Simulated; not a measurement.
Reactions of `CC1=CC(C(F)(F)F)=[O+][Ti-]([OH])([OH])([OH])[O]1`.

Calculated with an electronic-structure code (gas phase, PBE0-D4/def2-TZVP geometries, no zero-point term in ΔE). CBS: MP2 limit from def2 TZ/QZ plus the TZ coupled-cluster correction, frozen cores. This one scheme is used for every species. For Ga, Se, Ti outer-core shells are correlated without core-valence functions, which leaves a few kJ/mol of doubt a bond. Scalar relativity is left out up to krypton. One conformer a species, not always the lowest.

(1) Order these by ΔE at CCSD(T)/CBS, lowest first. (Best estimate.)
A. `CC1=CC(C(F)(F)F)=[O+][Ti-]([OH])([OH])([OH])[O]1` + HCl → `CC1=CC(C(F)(F)F)=[O+][Ti-]([OH])([OH])([Cl])[O]1` + H₂O
B. `CC1=CC(C(F)(F)F)=[O+][Ti-]([OH])([OH])([OH])[O]1` + `[OH][Ti]([OH])([OH])[Cl]` → `CC1=CC(C(F)(F)F)=[O+][Ti-]([OH])([OH])([Cl])[O]1` + `[OH][Ti]([OH])([OH])[OH]`
C. `CC1=CC(C(F)(F)F)=[O+][Ti-]([OH])([OH])([OH])[O]1` + `[CH3][Ga]([CH3])[OH]` → `CC1=CC(C(F)(F)F)=[O+][Ga-]([CH3])([CH3])[O]1` + `[OH][Ti]([OH])([OH])[OH]`
D. `CC1=CC(C(F)(F)F)=[O+][Ti-]([OH])([OH])([OH])[O]1` + `[F][Ti]([F])([F])[SeH]` → `[OH][Ti]([OH])([OH])[SeH]` + `CC1=CC(C(F)(F)F)=[O+][Ti-]([F])([F])([F])[O]1`

Largest T1 diagnostic: 0.024, for `[OH][Ti]([OH])([OH])[Cl]`.

Answers

(1) C (-10.3 kcal/mol), A (-8.0 kcal/mol), D (-3.3 kcal/mol), B (+1.4 kcal/mol).

Wall-clock times of runs on species here (2 to 23 atoms): PBE0-D4/def2-TZVP relaxation (11 runs), 0.65 to 71 s each on 2 to 11 threads, plus one NVIDIA H100 GPU for 4 of the runs; PBE0-D4/def2-TZVP vibrational analysis (7 runs), 0.8 s to 2.7 min each on 2 to 4 threads. They ran on various AMD EPYC and Arm Neoverse processors (where recorded). Some hosts were shared, and the program was a development build.
